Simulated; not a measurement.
Coulomb parameter of the 5f shell of the einsteinium ion Es+ in the model configuration [Rn] 5f11 7s1, as a second difference U = [E(n + 0.5) + E(n - 0.5) - 2 E(n)] / (0.5)^2 with all orbitals relaxed. "Bare": the charge of the atom changes with n. "Screened": the 7s shell takes up the change at fixed total charge, which measures U(5f,5f) + U(7s,7s) - 2 U(5f,7s). All-electron calculation, scalar-relativistic Kohn-Sham, PBE, spin-unpolarised, spherical densities, finite nucleus; Fermi nuclear charge, rms radius 5.85 fm (estimated from 0.836 A^(1/3) + 0.57 fm). Program: a radial shooting solver on a logarithmic mesh with Libxc functionals.

case               configuration  E - E(n) (eV)
start              [Rn] 5f11 7s1          0.000
bare +0.5        [Rn] 5f11.5 7s1         -4.130
bare -0.5        [Rn] 5f10.5 7s1          7.301
screened +0.5  [Rn] 5f11.5 7s0.5         -0.467
screened -0.5  [Rn] 5f10.5 7s1.5          1.456

U(bare) = 12.685 eV, U(screened by 7s) = 3.958 eV, against the Slater integral F0(5f,5f) = 21.721 eV with frozen orbitals.

Timing: 5 timed runs behind this took 0.19 to 0.2 s of wall time each (median 0.19 s), on one thread (processor not recorded).
